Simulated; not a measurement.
Reaction (ligand exchange at a Ge–F bond): `[F][GeH2][CH2][SiH3]` + NH₃ → `[NH2][GeH2][CH2][SiH3]` + H–F

Computed with an electronic-structure code on PBE0-D4/def2-TZVP structures; ΔE is electronic, products minus reactants. CCSD(T)/CBS is the MP2 limit (def2-TZVPP, def2-QZVPP) plus CCSD(T) − MP2 in def2-TZVPP, frozen cores. This one scheme is used for every species. For Ge outer-core shells are correlated without core-valence functions, which leaves a few kJ/mol of doubt a bond. Scalar relativity is left out up to krypton. One conformer a species, not always the lowest.

| species | MP2/CBS(def2) energy (Eh) |
| --- | --- |
| `[F][GeH2][CH2][SiH3]` | -2507.21558 |
| NH₃ | -56.48866 |
| `[NH2][GeH2][CH2][SiH3]` | -2463.29673 |
| H–F | -100.38702 |

**Question.** Work out ΔE.

**Answer.** ΔE = (-2463.29673) + (-100.38702) − (-2507.21558) − (-56.48866) = 0.02049 Eh = +12.9 kcal/mol. CCSD(T)/CBS gives +13.6 kcal/mol.

Largest T1 diagnostic among the species: 0.011.

The D4 term adds −1.8 kcal/mol with B3LYP and −1.0 kcal/mol with PBE0; it sums over pairs of atoms, weighted by their polarisabilities, and B3LYP, whose exchange is more repulsive, gets the larger term. From PBE to PBE0 (25 % exact exchange), in def2-TZVPP and without D4, ΔE moves by −0.7 kcal/mol.

B3LYP here is the variant with VWN-RPA as its local correlation; programs differ in this.

Wall times of runs on species here (2 to 13 atoms): PBE0-D4/def2-TZVPP single point (4 runs), 0.15 to 4.4 s each on 2 to 4 threads; MP2/def2-QZVPP single point (2 runs), 13 to 36 s each on 4 threads. They ran on various AMD EPYC, Arm Neoverse and Intel Xeon processors (where recorded). Some hosts were shared, and the program was a development build.
